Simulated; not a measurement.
Reactions of `BC=S`.

Isolated molecules relaxed with PBE0-D4/def2-TZVP; ΔE leaves out vibrations. CBS: MP2 limit from def2 TZ/QZ plus the TZ coupled-cluster correction, frozen cores. Small cases extrapolate CCSD(T) itself. Each species was taken in one conformer, which may not be the lowest. Close contacts that the SMILES don't draw, and that count in the energies: S···B 2.17 Å in `BC=S`.

Q: Order these by ΔE at CCSD(T)/CBS, lowest first. (An estimate is asked.)
A. `BC=S` + `CO[SiH2]N` → `BN[SiH2]OC` + `C=S`
B. `BC=S` + H₂O → `OC=S` + BH₃
C. `BC=S` + `C[SiH2]CF` → `BC[SiH2]CF` + `C=S`
D. `BC=S` + `OB(S)Cl` → `BSB(O)Cl` + `C=S`
E. `BC=S` + `C[SiH](F)P` → `BP[SiH](C)F` + `C=S`
F. `BC=S` + CH₃SH → `CSC=S` + BH₃

A: A (-25.0 kcal/mol), D (-11.3 kcal/mol), E (-4.2 kcal/mol), C (+2.2 kcal/mol), F (+6.9 kcal/mol), B (+14.4 kcal/mol).

Largest T1 diagnostic: 0.021, for `BC=S`.

Extrapolated directly: `BC=S` + H₂O → `OC=S` + BH₃.

Wall times of runs on species here: PBE0-D4/def2-TZVP vibrational analysis (13 runs), 0.8 s to 3.1 min each. They ran on 2 to 4 threads of various Arm Neoverse and Intel Xeon processors (where recorded). Some shared hosts; development build.
